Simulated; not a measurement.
Correlation energies from several functionals, in hartree. Species: No [Rn] 5f14 7s2; Hs2+ [Rn] 5f14 6d5 7s1; Bh [Rn] 5f14 6d5 7s2; Ge3+ [Ar] 3d10 4s1; Rf4+ [Rn] 5f14. All-electron calculation, non-relativistic Kohn-Sham, exchange-only B88, spin-polarised, spherical densities, point nucleus. Program: a radial shooting solver on a logarithmic mesh with Libxc functionals. Every spin shell is full or empty, so the densities are truly spherical. Functionals are evaluated on that one density, not self-consistently.

functional       No     Hs2+       Bh     Ge3+     Rf4+
PW92        -10.971  -11.557  -11.538  -2.7106  -11.042
VWN5        -11.013  -11.602  -11.583  -2.7237  -11.085
Wigner      -5.5264  -5.6334  -5.7059  -1.5359  -5.4701
Chachiyo    -10.860  -11.440  -11.419  -2.6713  -10.935
PBE         -6.6117  -6.9895  -6.9741  -1.4249  -6.6517
LYP         -5.6492  -5.8868  -5.9032  -1.4359  -5.6488
PW91        -7.0693  -7.4736  -7.4555  -1.5511  -7.1164
AM05        -10.391  -10.968  -10.942  -2.5023  -10.469
OP (B88)    -5.5635  -5.8054  -5.8144  -1.3919  -5.5854
TPSS        -6.6091  -6.9787  -6.9672  -1.4266  -6.6483
revTPSS     -6.6583  -7.0240  -7.0173  -1.4461  -6.6913
r2SCAN      -6.6933  -7.0451  -7.0491  -1.4395  -6.7070
Tao-Mo      -6.4929  -6.8653  -6.8495  -1.3613  -6.5359

Cost: 5 timed runs behind this took 0.2 to 0.45 s of wall time each (median 0.42 s), on one thread (processor not recorded).
